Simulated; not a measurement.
A geometry optimisation was started from the structure below. Ge3Se2, start arrangement: trigonal bipyramid, atoms in the order Se-Ge-Ge-Se-Ge.

```xyz
5

Se     1.4489     0.0000     0.0000
Ge    -0.7245     1.2548     0.0000
Ge    -0.7245    -1.2548     0.0000
Se     0.0000     0.0000     2.0579
Ge     0.0000     0.0000    -2.0579
```
Charge 0, spin multiplicity 1.

Question: Where does a relaxation with B3LYP (VWN5)-D3(BJ)/def2-TZVP, restricted as run take it?

Answer: After 13 energy evaluations the energy has fallen by 59.1 kcal/mol and the atoms rearrange to a network that is three-dimensional, 8 bonds (1 Ge with 3 neighbours, 2 Ge with 4 neighbours, 1 Se with 2 neighbours, 1 Se with 3 neighbours). Against the start: No longer counted as bonds: Se1–Se4 (2.52 → 3.60 Å). The end point (Cs): minimum.

Final geometry:
Bond lengths (Å): Se1–Ge2 2.582, Se1–Ge3 2.582, Se1–Ge5 2.607, Ge2–Ge3 2.755, Ge2–Se4 2.421, Ge2–Ge5 2.586, Ge3–Se4 2.421, Ge3–Ge5 2.586; angles (°): Ge2–Se1–Ge3 64.5, Ge2–Se1–Ge5 59.8, Ge3–Se1–Ge5 59.8, Se1–Ge2–Ge3 57.8, Se1–Ge2–Se4 92.1, Se1–Ge2–Ge5 60.6, Ge3–Ge2–Se4 55.3, Ge3–Ge2–Ge5 57.8, Se4–Ge2–Ge5 112.1, Se1–Ge3–Ge2 57.8, Se1–Ge3–Se4 92.1, Se1–Ge3–Ge5 60.6, Ge2–Ge3–Se4 55.3, Ge2–Ge3–Ge5 57.8, Se4–Ge3–Ge5 112.1, Ge2–Se4–Ge3 69.4, Se1–Ge5–Ge2 59.6, Se1–Ge5–Ge3 59.6, Ge2–Ge5–Ge3 64.4.

Another start of this set ends 17.2 kcal/mol lower at this level (three-dimensional, 8 bonds (2 Ge with 3 neighbours, 1 Ge with 4 neighbours, 2 Se with 3 neighbours); C2v). The multiplicity was held at 1; other spin states were not compared, and one may lie lower. Bonds are judged by distance (1.2 times the sum of covalent radii, 1.32 for bridging hydrogen, 1.5 where pieces are held stiffly; atoms across a flat four-ring of two O, N, S or halogen bridges, and doubly bridged s-block atoms, are not joined).
